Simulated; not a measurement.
Results of a calculation; reference values are marked as such.
Fr21+, 66 electrons, occupied as [Kr] 4d10 4f14 5s2 5p4. Code: a radial shooting solver on a logarithmic mesh with Libxc functionals. Model: non-relativistic Kohn-Sham, LB94 model potential, spin-polarised, spherical densities, point nucleus; open shells are filled with parallel spins first (spin-orbit coupling, left out, can overturn this in heavy ions); relativity is left out, which matters for an element this heavy.

Radial electron density D(r) = 4 pi r^2 rho(r):

```
   r/bohr * D(r) (the largest magnitude, 157, reaches the edge; | marks zero)
 0.001475 |   *
 0.001921 |     *
 0.002521 |        *
 0.003283 |            *
 0.004309 |                 *
  0.00561 |                        *
 0.007364 |                               *
 0.009589 |                                    *
  0.01249 |                                      *
  0.01639 |                                     *
  0.02134 |                                    *
  0.02801 |                                      *
  0.03648 |                                              *
  0.04788 |                                                      *
  0.06234 |                                                     *
  0.08118 |                                               *
   0.1066 |                                                *
   0.1387 |                                                     *
   0.1821 |                                          *
   0.2371 |                                *
   0.3113 |                                    *
   0.4053 |                               *
   0.5278 |               *
   0.6927 |      *
    0.902 |   *
    1.184 |*
    1.542 *
    2.024 *
```

D(r) has 4 maxima, at r = 0.0130, 0.0536, 0.137, 0.332 bohr, and minima at 0.0224, 0.0901, 0.243 bohr, inside which lie 1.93, 11.44, 30.93 electrons.

Cost: the calculation behind this needed 0.36 s of wall time on one thread (processor not recorded).
